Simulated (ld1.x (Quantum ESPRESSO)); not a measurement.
**Building the ultrasoft potential for dysprosium (Dy) (PBE, scalar-relativistic).**

The input file (ld1.x (Quantum ESPRESSO) 7.5):

```
&input
   title='Dy', zed=66., rel=1, dft='PBE', iswitch=3,
   config='[Xe] 4f10 5d0 6s2 6p0',
   nld=4, rlderiv=4.05, eminld=-6.0, emaxld=5.0, deld=0.02
 /
 &inputp
   pseudotype=3, tm=.true., lloc=-1, rcloc=2.85,
   nlcc=.false.,
   which_augfun='PSQ', rmatch_augfun_nc=.true.,
   file_pseudopw='Dy.UPF', file_wfcaegen='ae.wfc', file_wfcncgen='nc.wfc', file_beta='beta', file_chi='chi', file_wfcusgen='us.wfc'
 /
8
5S  1  0   2.00   0.00  2.60  2.80  0.0
6S  2  0   2.00   0.00  2.60  2.80  0.0
5P  2  1   6.00   0.00  2.45  2.60  0.0
6P  3  1   0.00   0.00  2.45  2.60  0.0
5D  3  2   0.00   0.00  2.85  3.75  0.0
5D  3  2   0.00   3.90  2.85  3.75  0.0
4F  4  3  10.00   0.00  0.80  0.95  0.0
4F  4  3   0.00   0.30  0.80  0.95  0.0
 &test
   configts(1)='4f10 5s2 5p6 5d0 6s2 6p0'
 /
```

Command:

```bash
ld1.x < Dy.in > Dy.out
```

Resulting log (shortened: banner, matrices, multipoles, cross overlaps and the repeated all-electron block are left out):

```
Program LD1 v.7.5
     --------------------------- All-electron run ----------------------------

     Dy
     scalar relativistic calculation

     atomic number is 66.00
     dft =PBE   lsd =0 sic =0 latt =0  beta=0.20 tr2=1.0E-14
     Exchange-correlation= PBE
                           (   1   4   3   4   0   0   0)
     mesh =1265 r(mesh) = 100.51885 a.u. xmin = -7.00 dx = 0.01250
     1 Ry =  13.60569312 eV, c = 137.03599908

     n l     nl                  e(Ry)          e(Ha)          e(eV)
     1 0     1S 1( 2.00)     -3944.1473     -1972.0737    -53662.8578
     2 0     2S 1( 2.00)      -656.7874      -328.3937     -8936.0482
     2 1     2P 1( 6.00)      -582.7096      -291.3548     -7928.1676
     3 0     3S 1( 2.00)      -146.1942       -73.0971     -1989.0740
     3 1     3P 1( 6.00)      -123.4577       -61.7288     -1679.7271
     4 0     4S 1( 2.00)       -28.9153       -14.4576      -393.4120
     4 1     4P 1( 6.00)       -21.4321       -10.7160      -291.5981
     3 2     3D 1(10.00)       -94.2416       -47.1208     -1282.2229
     5 0     5S 1( 2.00)        -3.5954        -1.7977       -48.9178
     5 1     5P 1( 6.00)        -1.8631        -0.9315       -25.3485
     4 2     4D 1(10.00)       -11.2462        -5.6231      -153.0128
     4 3     4F 1(10.00)        -0.2284        -0.1142        -3.1081
     5 2     5D 1( 0.00)        -0.0860        -0.0430        -1.1706
     6 0     6S 1( 2.00)        -0.2753        -0.1377        -3.7460
     6 1     6P 1( 0.00)        -0.0852        -0.0426        -1.1592

     final scf error:  4.5E-15 reached in  29 iterations

     Etot =  -24314.518395 Ry,  -12157.259197 Ha, -330815.875713 eV

     Ekin =   26234.785417 Ry,   13117.392708 Ha,  356942.439526 eV
     Encl =  -59505.737388 Ry,  -29752.868694 Ha, -809616.801953 eV
     Eh   =    9482.429443 Ry,    4741.214722 Ha,  129015.025066 eV
     Exc  =    -525.995867 Ry,    -262.997934 Ha,   -7156.538353 eV

     normalization and overlap integrals

     s(1S/1S) =  1.000000  <r> =   0.0211  <r2> =    0.0006  r(max) =   0.0134
     s(2S/2S) =  1.000000  <r> =   0.0898  <r2> =    0.0095  r(max) =   0.0760
     s(2P/2P) =  1.000000  <r> =   0.0795  <r2> =    0.0077  r(max) =   0.0614
     s(3S/3S) =  1.000000  <r> =   0.2345  <r2> =    0.0628  r(max) =   0.2145
     s(3P/3P) =  1.000000  <r> =   0.2334  <r2> =    0.0631  r(max) =   0.2118
     s(4S/4S) =  1.000000  <r> =   0.5299  <r2> =    0.3169  r(max) =   0.4955
     s(4P/4P) =  1.000000  <r> =   0.5616  <r2> =    0.3588  r(max) =   0.5145
     s(3D/3D) =  1.000000  <r> =   0.2121  <r2> =    0.0528  r(max) =   0.1734
     s(5S/5S) =  1.000000  <r> =   1.3013  <r2> =    1.9082  r(max) =   1.1593
     s(5P/5P) =  1.000000  <r> =   1.5468  <r2> =    2.7304  r(max) =   1.3302
     s(4D/4D) =  1.000000  <r> =   0.6098  <r2> =    0.4317  r(max) =   0.5341
     s(4F/4F) =  1.000000  <r> =   0.8818  <r2> =    1.0934  r(max) =   0.5408
     s(5D/5D) =  1.000000  <r> =   3.5232  <r2> =   16.1394  r(max) =   2.1124
     s(6S/6S) =  1.000000  <r> =   4.1141  <r2> =   19.3101  r(max) =   3.4828
     s(6P/6P) =  1.000000  <r> =   5.9474  <r2> =   40.9488  r(max) =   4.8203

     ------------------------ End of All-electron run ------------------------

     --------------------- Generating US pseudopotential ---------------------

      Generating local potential from pseudized AE potential:
      Matching radius rcloc =   2.8500

      Local pseudo, rcloc= 2.816 Estimated cut-off energy=     3.12 Ry
      Wfc-us  5S rcutus= 2.816  Estimated cut-off energy=     7.44 Ry
      Wfc-us  6S rcutus= 2.816  Estimated cut-off energy=    15.11 Ry
      Wfc-us  5P rcutus= 2.613  Estimated cut-off energy=    12.61 Ry
      Wfc-us  6P rcutus= 2.613  Estimated cut-off energy=    23.52 Ry
      Wfc-us  5D rcutus= 3.707  Estimated cut-off energy=     8.29 Ry
      Wfc-us  5D rcutus= 3.707  Estimated cut-off energy=    13.78 Ry
      Wfc-us  4F rcutus= 0.961  Estimated cut-off energy=   169.63 Ry
      Wfc-us  4F rcutus= 0.961  Estimated cut-off energy=   172.55 Ry

      Problem with multipole  6  2:  6  2 l3=  2     -0.0000147
      Problem with multipole  6  2:  6  2 l3=  4     -0.0001166

     Q pseudized with Bessel functions
     Expected ecutrho=     943.8695 due to l1=  2   l2=  3

     ------------------- End of pseudopotential generation -------------------

     Computing logarithmic derivative in   4.07192
     Computing logarithmic derivative in   4.07192
     Computing the partial wave expansion
     R is outside the sphere for l=    0 j= 0.00
     R is outside the sphere for l=    0 j= 0.00
     R is outside the sphere for l=    1 j= 0.00
     R is outside the sphere for l=    1 j= 0.00
     R is outside the sphere for l=    2 j= 0.00
     R is outside the sphere for l=    2 j= 0.00
     R is outside the sphere for l=    3 j= 0.00
     R is outside the sphere for l=    3 j= 0.00

     ---------------------- Testing the pseudopotential ----------------------

     Dy
     scalar relativistic calculation

     atomic number is 66.00   valence charge is 20.00
     dft =PBE   lsd =0 sic =0 latt =0  beta=0.20 tr2=1.0E-14
     mesh =1265 r(mesh) = 100.51885 xmin = -7.00 dx = 0.01250

     n l     nl             e AE (Ry)        e PS (Ry)    De AE-PS (Ry)
     4 3     4F   1(10.00)       -0.22844       -0.22841       -0.00003
     1 0     5S   1( 2.00)       -3.59539       -3.59538       -0.00001
     2 1     5P   1( 6.00)       -1.86308       -1.86308       -0.00001
     3 2     5D   1( 0.00)       -0.08603       -0.08604        0.00000
     2 0     6S   1( 2.00)       -0.27532       -0.27532       -0.00000
     3 1     6P   1( 0.00)       -0.08520       -0.08520        0.00000

     eps = 9.0E-15  iter = 16

     Etot =  -24314.518395 Ry,  -12157.259197 Ha, -330815.875713 eV
     Etotps =  -306.145664 Ry,    -153.072832 Ha,   -4165.323953 eV

     Ekin =     168.183696 Ry,      84.091848 Ha,    2288.255753 eV
     Encl =    -623.344093 Ry,    -311.672047 Ha,   -8481.028443 eV
     Ehrt =     294.351589 Ry,     147.175795 Ha,    4004.857395 eV
     Ecxc =     -30.875866 Ry,     -15.437933 Ha,    -420.087553 eV
     Epseu=    -114.460990 Ry,     -57.230495 Ha,   -1557.321106 eV

     ---------------------- End of pseudopotential test ----------------------
```

The ghost test of this file was not conclusive. Its overlap operator is not positive definite in a basis up to 400 Ry (lowest eigenvalue s -0.91), so the file is unfit for use: the generalised eigenproblem breaks down once the basis is large enough, and its test numbers describe a broken file.

Generation and configuration tests took about 2.8 s on one core of a shared server CPU.

Transferability test of the new file with ld1.x, input:

```
&input
   title='Dy', zed=66., rel=1, dft='PBE', iswitch=2,
   config='[Xe] 4f10 5d0 6s2 6p0'
 /
 &test
   file_pseudo='Dy.UPF', nconf=8,
   configts(1)='4f10 5s2 5p6 5d0 6s2 6p0',
   configts(2)='4f10 5s2 5p6 5d0 6s1 6p0',
   configts(3)='4f10 5s2 5p6 5d0 6s0 6p0',
   configts(4)='4f9 5s2 5p6 5d0 6s0 6p0',
   configts(5)='4f11 5s2 5p6 5d0 6s0 6p0',
   configts(6)='4f10 5s1 5p6 5d0 6s2 6p0',
   configts(7)='4f10 5s2 5p6 5d1 6s0 6p0',
   configts(8)='4f10 5s2 5p6 5d0.5 6s1.5 6p0'
 /
```

```bash
ld1.x < Dy.test.in > Dy.test.out
```

Pseudopotential blocks of its output, shortened (energy terms left out):

```
     ---------------------- Testing the pseudopotential ----------------------

     n l     nl             e AE (Ry)        e PS (Ry)    De AE-PS (Ry)
     4 3     4F   1(10.00)       -0.22844       -0.22841       -0.00003
     1 0     5S   1( 2.00)       -3.59539       -3.59538       -0.00001
     2 1     5P   1( 6.00)       -1.86308       -1.86308       -0.00001
     3 2     5D   1( 0.00)       -0.08603       -0.08604        0.00000
     2 0     6S   1( 2.00)       -0.27532       -0.27532       -0.00000
     3 1     6P   1( 0.00)       -0.08520       -0.08520        0.00000

     eps = 1.0E-14  iter = 15

     Etot =  -24314.518395 Ry,  -12157.259197 Ha, -330815.875713 eV
     Etotps =  -306.145662 Ry,    -153.072831 Ha,   -4165.323930 eV

     ---------------------- End of pseudopotential test ----------------------
```

The test run then stopped with an error in chargeps: “negative rho”.
